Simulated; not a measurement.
Born–Oppenheimer molecular dynamics of a periodic cell of 26 atoms, H17O8F (contents 8 H2O + 1 HF, density as packed 1.24 g/cm³ with natural masses). It goes on from the last frame of an earlier run, with new velocities.

The calculation used an electronic-structure code, DFT PBEsol, scalar-relativistic, plane waves, PAW. Settings: accuracy low, cutoff 420 eV, k mesh 1x1x1, fermi-dirac smearing 0.02 eV, no spin polarisation.

```
ensemble        : NVT, Langevin thermostat
time step       : 5 fs
steps asked     : 200
set temperature : 500 K
friction        : 0.01 /fs
seed            : 385600
```

First frame:

```xyz
26
Lattice="6.0295 0.0000 0.0000 0.0000 6.0295 0.0000 0.0000 0.0000 6.0295" Properties=species:S:1:pos:R:3
O 4.485 0.051 5.941
H 4.484 1.006 5.945
H 3.945 -0.275 5.168
O 4.563 3.641 1.799
H 4.320 3.659 0.896
H 5.246 2.958 1.777
O 1.892 1.651 4.821
H 1.675 0.971 5.581
H 2.238 0.977 4.093
O 0.726 5.726 0.968
H 1.213 4.999 1.417
H 0.126 5.226 0.234
O 2.160 3.659 2.678
H 3.163 3.491 2.468
H 1.684 2.835 2.578
O 5.425 7.009 2.903
H 5.816 6.314 2.231
H 6.010 6.976 3.663
O 2.891 -0.016 3.263
H 3.843 0.064 2.982
H 2.521 -0.874 2.892
O 6.261 4.255 4.742
H 5.389 3.843 4.591
H 6.945 3.598 5.106
F 3.736 2.857 5.467
H 2.838 2.376 5.057
```

Problem. What does the run give?

Solution. The calculation hadn't finished when its time ran out.

| Item | Value |
| --- | --- |
| steps done | 24 |
| time covered | 120 fs |
| mean temperature over the second half | 52189017 K |
| spread of the potential energy over the second half | 7355.6 meV per atom |
| mean potential energy of the second half above the start | 6251.7 meV per atom |

The temperature shot up to 1.3e+08 K, far beyond the bath's, so the integration failed: the time step of 5 fs is too long for the fastest motions that this run met, and the later frames carry no physical meaning.

Problem. What happens to the structure?

Solution. Mean squared displacements from the first frame to the last, about the centre of mass: O 18487.84 Å², H 1025668.78 Å², F 2298.98 Å². Another seed would give other details.

Problem. How do temperature and energy run in time?

Solution. 
| time (fs) | T (K) | potential energy less start (eV) |
| --- | --- | --- |
| 0.0 | 481 | 0.000 |
| 5.0 | 8105 | 6.446 |
| 10.0 | 492454 | 56.654 |
| 15.0 | 5100275 | 200.406 |
| 20.0 | 12455544 | 47.582 |
| 25.0 | 13253955 | 254.260 |
| 30.0 | 26368173 | 202.841 |
| 35.0 | 54195098 | 295.469 |
| 40.0 | 58999587 | 153.040 |
| 45.0 | 53736514 | 72.428 |
| 50.0 | 51357733 | 132.644 |
| 55.0 | 49994670 | 126.019 |
| 60.0 | 46279472 | 68.397 |
| 65.0 | 40629303 | 242.719 |
| 70.0 | 38365841 | 47.566 |
| 75.0 | 37854585 | 145.096 |
| 80.0 | 42661810 | 63.264 |
| 85.0 | 38687666 | 72.716 |
| 90.0 | 34924808 | 85.685 |
| 95.0 | 38421329 | 288.424 |
| 100.0 | 58389993 | 87.029 |
| 105.0 | 53438454 | 63.291 |
| 110.0 | 48863079 | 89.974 |
| 115.0 | 68633813 | 778.505 |
| 120.0 | 131307068 | 80.402 |

The run took 41 min on 1 thread of Intel(R) Xeon(R) Platinum 8488C (Sapphire Rapids), with other jobs on the host, peak memory 0.46 GiB.
